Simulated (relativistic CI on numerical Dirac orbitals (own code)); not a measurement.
## What each ingredient does to the levels of Hs⁴⁷⁺

Base calculation: Dirac-Coulomb-Breit CI, KLI orbitals optimised for each configuration, model QED (radiative potential, 1s self-energy scaled to tabulated hydrogen-like ionisation energies), unscaled Slater integrals.

CI space (outside the closed core [Kr]): 4d10 4f14 5s, 4d10 4f14 5p, 4d10 4f14 5d, 4d10 4f13 5s2, 4d10 4f14 5f, 4d10 4f14 5g, 4d10 4f13 5s 5p, 4d10 4f14 6s, 4d9 4f14 5s2, 4d10 4f13 5s 5d, 4d10 4f14 6p, 4d10 4f13 5s 5f, 4d9 4f14 5s 5p, 4d10 4f14 6d, 4d10 4f13 5s 6s, 4d10 4f14 6f, 4d10 4f13 5s 5g. Double excitations out of closed p, d and f shells are left out; levels of such configurations are missing from the list, as are those of other unlisted configurations, and high levels can miss mixing partners.

The lowest level and the first level of each name with at least 55 % of one term (blank where a level has no safe partner in the second run):

```csv
Level,Base (eV),Shift (eV)
4d10 4f14 5s 2S_1/2,0.000,0.000
4d10 4f14 5p 2P°_1/2,104.237,+0.397
4d10 4f14 5p 2P°_3/2,322.444,+0.297
4d10 4f13 5s2 2F°_7/2,353.177,+0.377
4d10 4f13 5s2 2F°_5/2,383.686,+0.368
4d10 4f13 5s 5p 4G_5/2,476.471,-0.060
4d10 4f14 5d 2D_3/2,480.040,+0.421
4d10 4f14 5d 2D_5/2,518.810,-0.066
4d10 4f13 5s 5p 4G_11/2,665.486,-0.058
4d10 4f13 5s 5p 2D_3/2,667.541,-0.071
4d10 4f13 5s 5p 4F_9/2,669.344,-0.071
4d10 4f13 5s 5p 4D_1/2,694.434,-0.068
4d10 4f13 5s 5p 4D_3/2,696.673,-0.053
4d10 4f14 5f 2F°_5/2,710.435,-0.032
4d10 4f13 5s 5p 2F_5/2,714.394,-0.007
4d10 4f14 5f 2F°_7/2,721.055,-0.037
4d10 4f13 5s 5d 4P°_5/2,826.592,+1.252
4d10 4f14 6s 2S_1/2,843.422,+0.148
4d9 4f14 5s2 2D_5/2,848.668,-1.473
4d10 4f13 5s 5d 4H°_7/2,859.901,-0.080
4d10 4f13 5s 5d 4G°_5/2,865.661,+0.075
4d10 4f13 5s 5d 4H°_13/2,867.052,-0.084
```

At this charge energies of transitions that change n are usually good to better than 1 %, and those within a shell (Δn = 0) to a few per cent.

Q: One thing was changed in a second run, which moved the levels as shown. Which?
A. Breit term removed
B. P86 correlation estimate
C. QED terms removed
D. configuration mixing switched off

A: D. Configuration mixing switched off. Without mixing, levels that were pushed by configurations of the same parity and J return to their single-configuration places.

LS names give the leading component of a level, which can be under half, so a name can repeat, a term be missing and a line seem to break the LS rules.

Two timed runs behind this needed 1.5 s of wall time each, on one thread of Intel Xeon Platinum 8488C (Sapphire Rapids). The hosts were shared with other jobs, which can slow a run.
